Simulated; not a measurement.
Reactions of `C[NH][Ga]([NH2])[Cl]`.

Isolated molecules relaxed with PBE0-D4/def2-TZVP; ΔE leaves out vibrations. CCSD(T)/CBS is the MP2 limit (def2-TZVPP, def2-QZVPP) plus CCSD(T) − MP2 in def2-TZVPP, frozen cores. This one scheme is used for every species. DFT in def2-TZVPP. Triplets are unrestricted, without spin–orbit coupling. For Br, Ga outer-core shells are correlated without core-valence functions, which leaves a few kJ/mol of doubt a bond. Scalar relativity is left out up to krypton. Each species was taken in one conformer, which may not be the lowest. Close contacts that the SMILES don't draw, and that count in the energies: Ga···N 2.12 Å in `N[CH](N)[GaH][Cl]`.

```csv
reaction,ωB97X-V (kJ/mol)
`C[NH][Ga]([NH2])[Cl]` + HCl → `[NH2][Ga]([Cl])[Cl]` + CH₃NH₂,-82
`C[NH][Ga]([NH2])[Cl]` + HCl → `C[NH][Ga]([Cl])[Cl]` + NH₃,-84
`C[NH][Ga]([NH2])[Cl]` + HBr → `[NH2][Ga]([Cl])[Br]` + CH₃NH₂,-92
`C[NH][Ga]([NH2])[Cl]` + `N=C(N)Br` → `[NH2][Ga]([NH2])[Cl]` + `CNC(=N)Br`,-40
`C[NH][Ga]([NH2])[Cl]` + `[F][Al]1[NH][SiH2]1` → `C[NH][Ga]([F])[Cl]` + `[NH2][Al]1[NH][SiH2]1`,42
`C[NH][Ga]([NH2])[Cl]` → `N[CH](N)[GaH][Cl]`,142
`C[NH][Ga]([NH2])[Cl]` + CH₃OH → `C[O][Ga]([NH2])[Cl]` + CH₃NH₂,-19
`C[NH][Ga]([NH2])[Cl]` + H–F → `C[NH][Ga]([F])[Cl]` + NH₃,-53
`C[NH][Ga]([NH2])[Cl]` → `[CH2]` (triplet) + `[NH2][Ga]([NH2])[Cl]`,406
`C[NH][Ga]([NH2])[Cl]` + H–F → `C[NH][Ga]([NH2])[F]` + HCl,30
```

Q: Give the CCSD(T)/CBS values in the same order. (Estimate.)

A: Computed: -75, -80, -87, -42, 53, 151, -14, -40, 393, 39 kJ/mol.

Largest T1 diagnostic: 0.014, for `[F][Al]1[NH][SiH2]1`.

Wall-clock times of runs on species here (2 to 11 atoms): PBE0-D4/def2-TZVPP single point (20 runs), 0.15 to 7.5 s each; PBE0-D4/def2-TZVP vibrational analysis (19 runs), 1.2 s to 3.6 min each. They ran on 2 to 4 threads of various AMD EPYC, Arm Neoverse and Intel Xeon processors (where recorded). Some hosts were shared, so the times are rough. The program was a development build.
